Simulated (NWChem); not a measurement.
|  | SMILES | formula | geometry optimised at |
|---|---|---|---|
| A | FC1(F)CC1 | C3H4F2 | B3LYP/6-31G* (spherical d) |
| B | [Cl][PbH] | PbHCl, singlet | PBE0/def2-SVP |
| C | [F][AlH2] | AlH2F | PBE-D3(BJ)/def2-SVP |
| D | [Be]([F])[SiH3] | BeSiH3F | PBE0/def2-SVP |

Task: Rank by vertical ionisation energy (ΔSCF), lowest first, as NWChem gives it at Hartree-Fock/def2-TZVP; def2 core potentials past Kr.

Result: B (8.64 eV), D (10.03 eV), A (10.56 eV), C (11.09 eV)
